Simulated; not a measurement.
Reactions of CH$_{5}$GaO$_{2}$, SMILES `[CH3][Ga]([OH])[OH]`.

Isolated molecules relaxed with PBE0-D4/def2-TZVP; ΔE leaves out vibrations. CCSD(T)/CBS adds triple-zeta CCSD(T) − MP2 to the extrapolated MP2 energy (def2 sets, frozen cores). This one scheme is used for every species. Triplets are unrestricted, without spin–orbit coupling. Elements past krypton have def2 core potentials. For Ga, In outer-core shells are correlated without core-valence functions, which leaves a few kJ/mol of doubt a bond. Scalar relativity is left out up to krypton. Each species was taken in one conformer, which may not be the lowest.

**Question.** Order these by ΔE at CCSD(T)/CBS, lowest first. (An estimate is asked.)
A. `[CH3][Ga]([OH])[OH]` + H₂S → `[OH][Ga]([OH])[SH]` + CH₄
B. `[CH3][Ga]([OH])[OH]` + silanol → `[OH][Ga]([OH])[O][SiH3]` + CH₄
C. `[CH3][Ga]([OH])[OH]` + `[OH][AlH2]` → `C[O][AlH2]` + `[OH][GaH][OH]`
D. `[CH3][Ga]([OH])[OH]` + `[SH][InH2]` → `C[S][InH2]` + `[OH][GaH][OH]`
E. `[CH3][Ga]([OH])[OH]` + H₂ → `[OH][GaH][OH]` + CH₄
F. `[CH3][Ga]([OH])[OH]` → `[CH2]` (triplet) + `[OH][GaH][OH]`

**Answer.** A (-91.6 kJ/mol), B (-73.0 kJ/mol), E (-25.6 kJ/mol), D (+62.7 kJ/mol), C (+103.7 kJ/mol), F (+477.5 kJ/mol).

Largest T1 diagnostic: 0.015, for `[OH][GaH][OH]`.

Wall-clock times of runs on species here: PBE0-D4/def2-TZVP vibrational analysis (11 runs), 0.15 s to 3.7 min each. They ran on 2 to 4 threads of various AMD EPYC, Arm Neoverse and Intel Xeon processors (where recorded). Some shared hosts; development build.
